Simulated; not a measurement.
Values are calculated unless marked as measured or tabulated.
Species: Ho3+. Configuration: [Kr] 4d10 4f11 5s2 5p5 (not the ground configuration).

Code: a radial shooting solver on a logarithmic mesh with Libxc functionals. Model: scalar-relativistic Kohn-Sham, revPBE, spin-polarised, spherical densities, finite nucleus; open shells are filled with parallel spins first (spin-orbit coupling, left out, can overturn this in heavy ions); Fermi nuclear charge, rms radius 5.2022 fm.

Energy parts (eV):
part                      energy
total                 -343222.41
kinetic                371125.54
electron-nucleus      -839265.90
Hartree                132261.91
exchange-correlation    -7343.96

Orbitals (lengths in bohr, moments of r in powers of bohr; <r^-3> diverges for s and p1/2; r(max) is where P^2 peaks):
\begin{tabular}{lrrrrr}
orbital & occ. & eigenvalue (eV) & <r^-3> & r(max) & <r^2> \\ \hline
1s up & 1 & -55518.00 & - & 0.01312 & 0.0005882 \\
1s down & 1 & -55517.93 & - & 0.01312 & 0.0005882 \\
2s up & 1 & -9310.278 & - & 0.07461 & 0.009169 \\
2s down & 1 & -9310.216 & - & 0.07461 & 0.009169 \\
2p up & 3 & -8251.803 & 13550 & 0.06061 & 0.007440 \\
2p down & 3 & -8251.724 & 13550 & 0.06061 & 0.007440 \\
3s up & 1 & -2101.598 & - & 0.2112 & 0.06038 \\
3s down & 1 & -2100.341 & - & 0.2112 & 0.06034 \\
3p up & 3 & -1778.055 & 2899 & 0.2077 & 0.06072 \\
3p down & 3 & -1776.790 & 2902 & 0.2077 & 0.06067 \\
3d up & 5 & -1367.398 & 386.5 & 0.1696 & 0.05074 \\
3d down & 5 & -1366.425 & 386.9 & 0.1696 & 0.05067 \\
4s up & 1 & -438.8836 & - & 0.4839 & 0.3041 \\
4s down & 1 & -436.1633 & - & 0.4839 & 0.3042 \\
4p up & 3 & -332.4586 & 650.9 & 0.5056 & 0.3447 \\
4p down & 3 & -329.7678 & 650.2 & 0.5056 & 0.3447 \\
4d up & 5 & -188.6781 & 72.67 & 0.5232 & 0.4138 \\
4d down & 5 & -185.9846 & 72.57 & 0.5232 & 0.4139 \\
4f up & 7 & -32.5081 & 9.985 & 0.5242 & 0.8689 \\
4f down & 4 & -29.8784 & 9.869 & 0.5250 & 0.9052 \\
5s up & 1 & -79.5980 & - & 1.131 & 1.779 \\
5s down & 1 & -77.3553 & - & 1.134 & 1.801 \\
5p up & 3 & -54.2745 & 87.28 & 1.284 & 2.421 \\
5p down & 2 & -52.3508 & 84.85 & 1.292 & 2.476 \\
5d up & 0 & -24.9769 & 5.054 & 1.736 & 5.149 \\
5d down & 0 & -23.8585 & 4.633 & 1.775 & 5.464 \\
6s up & 0 & -23.4681 & - & 2.797 & 10.14 \\
6s down & 0 & -22.9938 & - & 2.833 & 10.41 \\
6p up & 0 & -17.7991 & 14.92 & 3.324 & 14.21 \\
6p down & 0 & -17.4557 & 14.53 & 3.367 & 14.61 \\
\end{tabular}

The highest occupied level is 4f down at -29.878 eV. The electron density at the nucleus is 8.478e+05 e/bohr^3 (large components only). Summed over all electrons, <r^2> = 33.37 bohr^2, which gives a Langevin (diamagnetic) susceptibility term of -26.4 x 10^-6 cm^3/mol. Spin moment in Bohr magnetons: 4.

The run behind this needed 0.38 s of wall time on one thread (processor not recorded).
